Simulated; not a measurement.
The numbers below are computed, except where a source is named.
Question: Ionisation of the francium ion Fr+, [Rn], to Fr2+, [Hg] 6p5, under several functionals. Dirac Kohn-Sham, spin-unpolarised, spherical densities, finite nucleus; open shells fill j = l - 1/2 first; a radial shooting solver on a logarithmic mesh with Libxc functionals. Known Delta-SCF values: SOGGA 20.630 eV; PBEsol 20.717 eV. What does AM05 give, and what is its highest occupied eigenvalue?

Answer: 20.680 eV by Delta-SCF; the 6p3/2 eigenvalue is -16.165 eV. NIST: 22 eV (semi-empirical).

Beside tabulated values, note that spin-unpolarised runs miss the spin-polarisation part of the exchange energy of open shells.

Run times: 14 timed runs behind this needed 0.24 to 0.35 s of wall time each (median 0.25 s), on one thread (processor not recorded).
